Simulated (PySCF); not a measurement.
# Tb(CN)3 at several levels of theory

Computed with PySCF 2.14.0 (density fitting, no spin-orbit coupling) at the geometry relaxed with PBE:

```xyz
7
Tb(CN)3 (singlet in the valence; each metal's 4f electrons, 8 of them, lie in its core potential, out of spins and levels)
Tb    0.0000    0.0000    0.0000
C     2.3572    0.0000    0.0000
N     3.5379    0.0000    0.0000
C    -1.1786    2.0414    0.0000
N    -1.7690    3.0639    0.0000
C    -1.1786   -2.0414    0.0000
N    -1.7689   -3.0639    0.0000
```

```csv
level,basis,state,HOMO (eV),gap (eV),charge on Tb1 (e),population of f-type functions on Tb1 (polarisation alone where 4f lies in the core),dipole about the centre of mass (D),largest force component (eV/Å)
PBE,"Tb lcecp-1-SVP with ECP54, C def2-SVP, N def2-SVP",singlet,-8.12,3.65,1.21,0.03,0.00,0.01
BLYP,the same,singlet,-7.99,3.52,1.15,0.03,0.00,0.14
CAM-B3LYP,the same,singlet,-11.23,8.27,1.38,0.03,0.00,2.32
B3LYP,the same,singlet,-9.51,5.43,1.32,0.03,0.00,1.53
PBE,"Tb lcecp-1-TZVP with ECP54, C def2-TZVP, N def2-TZVP",singlet,-8.30,3.72,1.58,0.03,0.00,0.90
```

In the lcecp rows the 4f levels are missing from HOMO and gap, and the state counts the valence alone.

Charges are Mulliken's, which hang on the basis. The relaxation used the grid (50, 194), these runs (75, 302) or, all-electron (x2c bases, spin-free X2C Hamiltonian), (99, 590).

**Question.** What does revPBE with Tb lcecp-1-SVP with ECP54, C def2-SVP, N def2-SVP give here?

**Answer.** state singlet, HOMO (eV) -8.06, gap (eV) 3.71, charge on Tb1 (e) 1.26, population of f-type functions on Tb1 (polarisation alone where 4f lies in the core) 0.03, dipole about the centre of mass (D) 0.00, largest force component (eV/Å) 0.29. Time: 6 s on 2 threads of Arm Neoverse V1, on a shared host, from an already converged density.

In the first row's basis the gap widens with exact exchange: 3.5 to 3.7 eV for BLYP, PBE, revPBE (none); 5.4 eV for B3LYP (a fixed share); 8.3 eV for CAM-B3LYP (rising or full at long range).

A frequency check found unstable modes (1, the lowest at -32 cm⁻¹), so the relaxed geometry is a saddle point, or these are noise. An lcecp potential fixes the number of 4f electrons, so in runs with it no electron can move into or out of that shell.
